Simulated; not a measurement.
Sn, configuration [Kr] 4d10 5s2 5p2. All-electron calculation, scalar-relativistic Kohn-Sham, r2SCAN, spin-polarised, spherical densities, finite nucleus; open shells are filled with parallel spins first (spin-orbit coupling, left out, can overturn this in heavy ions); meta-GGA in the generalised Kohn-Sham scheme; Fermi nuclear charge, rms radius 4.6519 fm. Program: a radial shooting solver on a logarithmic mesh with Libxc functionals.

Local quantities along the radius. ELF = 1/(1 + alpha^2) is the electron localisation function; alpha = (tau - tau_W)/tau_unif compares the Pauli kinetic energy density with that of the uniform gas (summed over spins); -r V(r) is the screened charge that the Kohn-Sham potential of spin up presents (atomic units); 4 pi r^2 rho is in e/bohr; r v_xc is r times the local exchange-correlation potential of spin up (hartree bohr, multiplicative part alone). tau is taken from the large components.

r (bohr)	ELF	alpha	-r V(r)	4 pi r^2 rho	r v_xc
0.001163	0.999	0.02306	49.76	2.043	-0.1068
0.001564	0.999	0.02329	49.66	3.406	-0.1250
0.002103	0.999	0.02425	49.52	5.601	-0.1497
0.002827	0.999	0.02620	49.34	9.038	-0.1822
0.003771	0.999	0.02950	49.11	14.06	-0.2223
0.00507	0.999	0.03522	48.78	21.42	-0.2733
0.006817	0.998	0.04512	48.35	31.21	-0.3344
0.009165	0.996	0.06326	47.79	42.87	-0.4050
0.01222	0.990	0.09807	47.07	54.19	-0.4812
0.01643	0.970	0.1766	46.13	62.54	-0.5665
0.0221	0.881	0.3680	44.94	64.27	-0.6506
0.02971	0.598	0.8195	43.33	59.66	-0.6106
0.03994	0.332	1.419	41.40	55.73	-0.6075
0.05327	0.390	1.250	39.22	61.72	-0.7174
0.07162	0.662	0.7140	36.65	76.60	-0.9700
0.09629	0.753	0.5726	33.52	82.03	-1.071
0.1295	0.525	0.9519	29.91	67.72	-1.018
0.1727	0.313	1.481	26.05	56.79	-0.9425
0.2321	0.597	0.8214	22.27	65.49	-1.348
0.3121	0.769	0.5479	18.24	62.51	-1.430
0.4196	0.472	1.057	14.31	34.50	-1.110
0.5597	0.203	1.983	10.86	20.24	-0.9298
0.7525	0.702	0.6521	8.120	23.55	-1.451
1.012	0.728	0.6118	5.442	18.63	-1.422
1.36	0.441	1.127	3.415	8.735	-1.099
1.814	0.261	1.684	2.298	3.782	-1.001
2.439	0.513	0.9747	1.645	2.075	-1.029
3.279	0.713	0.6340	1.220	1.075	-0.9962
4.409	0.555	0.8947	0.8365	0.3775	-0.7817
5.88	0.186	2.094	0.2182	0.08043	-0.2097
7.906	0.017	7.659	0.1993	0.008376	-0.1986
10.63	0.000	48.40	0.07633	0.0003712	-0.07631

On this mesh the ELF has minima near r = 0.046, 0.17, 0.56, 1.8 bohr, which separate the shells, and maxima near 0.096 (0.75), 0.31 (0.77), 0.88 (0.77), 3.3 (0.71).

The calculation behind this took 0.18 s of wall time on one thread of AMD EPYC 7R43. The host was shared with other jobs.
